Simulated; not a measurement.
The numbers below are computed, except where a source is named.
Species: Mt. Configuration: [Rn] 5f14 6d6 7s2 7d1 (a chosen configuration; the ground configuration is not known).

Code: a radial shooting solver on a logarithmic mesh with Libxc functionals. Model: scalar-relativistic Kohn-Sham, r2SCAN, spin-unpolarised, spherical densities, finite nucleus; meta-GGA in the generalised Kohn-Sham scheme; Fermi nuclear charge, rms radius 6.02 fm (estimated from 0.836 A^(1/3) + 0.57 fm).

Energy parts (eV):
part                       energy
total                 -1186267.68
kinetic                1534492.84
electron-nucleus      -3128898.96
Hartree                 425743.42
exchange-correlation    -17604.98

Orbitals (lengths in bohr, moments of r in powers of bohr; r(max) is where P^2 peaks):
orbital,occ.,eigenvalue (eV),r(max),<r>
1s,2,-178657.8,0.005667,0.01033
2s,2,-35931.21,0.03617,0.04334
2p,6,-27518.06,0.03305,0.04306
3s,2,-9575.959,0.1042,0.1128
3p,6,-7316.619,0.1118,0.1216
3d,10,-5859.108,0.09258,0.1120
4s,2,-2702.261,0.2311,0.2409
4p,6,-1968.884,0.2561,0.2679
4d,10,-1411.324,0.2588,0.2768
4f,14,-882.5121,0.2192,0.2640
5s,2,-683.4334,0.4637,0.4802
5p,6,-443.4564,0.5270,0.5516
5d,10,-243.0940,0.5807,0.6253
5f,14,-58.5540,0.6531,0.7743
6s,2,-121.4188,0.9339,1.002
6p,6,-59.3724,1.133,1.258
6d,6,-12.6715,1.510,1.868
7s,2,-13.8641,2.210,2.516
7d,1,-0.6383,9.841,11.11

The highest occupied level is 7d at -0.638 eV. Summed over all electrons, <r^2> = 210.9 bohr^2, which gives a Langevin (diamagnetic) susceptibility term of -167 x 10^-6 cm^3/mol. The electron density at the nucleus is 3.074e+07 e/bohr^3 (large components only). The density falls to 0.001 e/bohr^3 at r = 4.26 bohr.

The calculation behind this took 0.19 s of wall time on one thread (processor not recorded).
